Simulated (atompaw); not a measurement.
# What one change does to a pseudopotential (Am, PAW (atompaw))

* Element: americium
* Generator: atompaw 4.2.0.5
* Type: PAW
* Functional: LDA (PW92)
* Relativity: scalar-relativistic
* Frozen core: [Xe] 4f14 5d10
* Valence charge: 17
* Reference configuration: 5f7 6s2 6p6 6d0 7s0 7p0 (charge +2)
* Partial waves: 6s (bound): rc 2.45 bohr; 7s (bound, empty): rc 2.45 bohr; 6p (bound): rc 1.85 bohr; 7p (bound, empty): rc 2.45 bohr; 6d (bound, empty): rc 2.45 bohr; 6d channel at 2.25 Ry: rc 2.30 bohr; 5f (bound): rc 2.45 bohr; 5f channel at 0.7 Ry: rc 2.45 bohr
* Local potential: ultrasoft scheme with l = 4 at 1 Ry, radius 2.10 bohr
* Core correction: smooth core density matched at 1.80 bohr
* Augmentation charge: besselshape compensation charge, radius 2.10 bohr; PAW radius 2.45 bohr; waves and projectors: custom polynom2 7 10 vanderbiltortho

Change: local potential ultrasoft scheme with l = 4 at 1 Ry, radius 1.76 bohr.

Cutoffs: the cutoffs (Ry, on a coarse ladder) from which the occupation-weighted sum of valence levels, in a spherical-Bessel basis at the reference potential, stays within 10 and 1 mRy of its value at 400 Ry; they do not see the model core or the augmentation charge, which bear on the density cutoff.

What does the change do?

The potential gets neither clearly harder nor softer (40 Ry and 90 Ry → 40 Ry and 90 Ry); the bound ghosts move from d to d, s; the range in which the s phases agree widens (upper end -0.3 → at the end of the scan). A state that the projectors do not describe sees the local part alone, so a deeper or shallower local part can create or remove a ghost.

```tsv
quantity	base	changed
cutoff, loose	40 Ry	40 Ry
cutoff, tight	90 Ry	90 Ry
bound ghosts	d	d, s
s: phases at 2.46 bohr within 0.05 rad from the reference energy up to (Ry; the scan ends near 5)	-0.3	to the end of the scan
p: phases at 2.46 bohr within 0.05 rad from the reference energy up to (Ry; the scan ends near 5)	0.7	0.2
d: phases at 2.46 bohr within 0.05 rad from the reference energy up to (Ry; the scan ends near 5)	n/a	4.7
f: phases at 2.46 bohr within 0.05 rad from the reference energy up to (Ry; the scan ends near 5)	1.6	1.6
lowest overlap eigenvalue by channel	s 0.71, p 0.40, d 0.94, f 1.00	s 0.70, p 0.35, d 0.94, f 1.00
```

 A true bound ghost makes a file unfit for plane-wave use even where its test errors are small: the radial tests pick states by their node count and pass the ghost by. The cutoffs see the waves, projectors and local potential, not the compensation charge or the core.

Cost: two timed runs behind this needed 12 s of wall time each, on one thread (processor not recorded).
